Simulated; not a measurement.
All-electron atom: Pa+ in [Rn] 5f1 6d1 7s2 (not the ground configuration). Calculated with a radial shooting solver on a logarithmic mesh with Libxc functionals: Dirac Kohn-Sham, PBEsol, spin-unpolarised, spherical densities, finite nucleus; open shells fill j = l - 1/2 first; Fermi nuclear charge, rms radius 5.6995 fm.

Spin-orbit splittings of the eigenvalues, e(l+1/2) - e(l-1/2), with zeta = 2 splitting/(2l+1) and mean radii in bohr:

| shell | occ. | splitting (eV) | zeta (eV) | <r> j=l-1/2 | <r> j=l+1/2 |
|---|---|---|---|---|---|
| 2p | 6 | 3623 | 2415 | 0.04661 | 0.05670 |
| 3p | 6 | 832.2 | 554.8 | 0.1406 | 0.1588 |
| 3d | 10 | 169.9 | 67.97 | 0.1370 | 0.1424 |
| 4p | 6 | 215.8 | 143.9 | 0.3243 | 0.3606 |
| 4d | 10 | 39.83 | 15.93 | 0.3579 | 0.3689 |
| 4f | 14 | 10.27 | 2.934 | 0.3597 | 0.3651 |
| 5p | 6 | 50.42 | 33.62 | 0.7111 | 0.7900 |
| 5d | 10 | 7.474 | 2.989 | 0.8887 | 0.9167 |
| 5f | 1 | 0.7971 | 0.2278 | 1.447 | 1.484 |
| 6p | 6 | 8.700 | 5.800 | 1.663 | 1.882 |
| 6d | 1 | 0.6780 | 0.2712 | 2.728 | 2.845 |

The calculation behind this took 0.28 s (wall time) on one thread (processor not recorded).
